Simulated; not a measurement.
The Al1–H2 bond of AlH5O (SMILES O.[AlH3]) is stretched (multiplicity 1, the rest rigid).
Geometry at rest (charge 0, multiplicity 1):
```xyz
7

Al    -0.69795     0.35568    -0.10877
H     -0.93568     0.85943     1.38026
H     -0.19695     1.43628    -1.17086
H     -1.50817    -0.89128    -0.67101
O      1.06451    -0.61188     0.22513
H      1.76119    -0.07063     0.61838
H      1.43683    -1.06252    -0.54379
```

Cores are frozen in the correlated methods.

The values were computed with Gaussian orbitals.

Energies above the point at 1.590 Å (the B3LYP-D3(BJ) bond length), FIC-MRCISD+Q on CASSCF(2,2)/cc-pV(T+d)Z (kcal/mol): 4.79 at 1.431 Å; 2.99 at 1.749 Å; 90.71 at 5.087 Å.

**Question.** Take the last value as the depth D of a Morse curve D(1 − e^(−a(R − R₀)))², fit a and R₀ to the two near points, and test it at 2.146 and 2.782 Å.

**Answer.** 
With D = 90.7, both near points (counted from the curve's value at 1.590 Å) are met by a = 1.28 Å⁻¹ and R₀ = 1.592 Å, so k = 2Da² = 298 kcal/(mol Å²). The curve then gives 23.4 and 55.5 kcal/mol; the level itself gives 23.5 and 58.2, so Morse is off by -0.1 and -2.7.
